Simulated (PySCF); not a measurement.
[AcH2]+, singlet: structure and spectrum

Level of theory: PBE0/[Ac Stuttgart RSC 1997 with ECP60, H def2-TZVP], scalar-relativistic core potentials, density fitting, no spin–orbit coupling, PySCF.

The structure is a minimum.

```xyz
3
charge 1 multiplicity 1, angstrom
Ac    0.0000    0.0115    0.0000
H     0.0000   -1.2915    1.6351
H     0.0000   -1.2915   -1.6351
```

```json
{
 "Point group": "C2v",
 "Bond lengths": "Ac–H 2.091 Å (×2)",
 "Bond angles": "H–Ac–H 102.9°",
 "Highest occupied level": "-11.84 eV",
 "Enthalpy at 298.15 K above 0 K": "10.62 kJ/mol",
 "Principal polarisabilities": "28.0, 50.8, 62.8 bohr³",
 "Principal quadrupole moments (Buckingham, traceless) about the centre of mass": "-9.54, -1.81, 11.35 D Å",
 "Heat capacity Cp at 298.15 K": "39.5 J/(mol K)",
 "Lowest empty level": "-7.14 eV",
 "Dipole moment about the centre of mass": "4.87 D",
 "Entropy at 298.15 K and 1 bar": "243.8 J/(mol K)",
 "Rotational constants": "4.97, 3.128, 1.92 cm⁻¹",
 "Rotational symmetry number": "2",
 "Zero-point energy": "21.1 kJ/mol"
}
```

Harmonic modes (masses in u: Ac 227.028, H 1.008):
```tsv
symmetry	ω (cm⁻¹)	IR (km/mol)	μ (u)
a1	455	77.0	1.01
b2	1518	484	1.01
a1	1554	230	1.01
```

In C2v the vibrations span 2a1 + b2. Here b1 is antisymmetric to the molecular plane and b2 lies in it.

Charges (e):
```tsv
atom	Mulliken	Löwdin	polar tensor	Mayer order to Ac1
Ac1	1.17	1.31	1.86	–
H2,3	-0.09	-0.16	-0.43	0.99
```

Mulliken populations on Ac1 (electrons outside its core potential): s 4.60, p 12.06, d 11.04, f 0.14.

Formally Ac is in oxidation state +3, with 0 electrons left for the f, d and s shells; the Mulliken f population is 0.14.

This need not be the most stable arrangement of these atoms. Spin–orbit coupling, left out here, can matter for elements this heavy.

The final relaxation and frequency run took of the order of 2.1 core-minutes on a shared host.
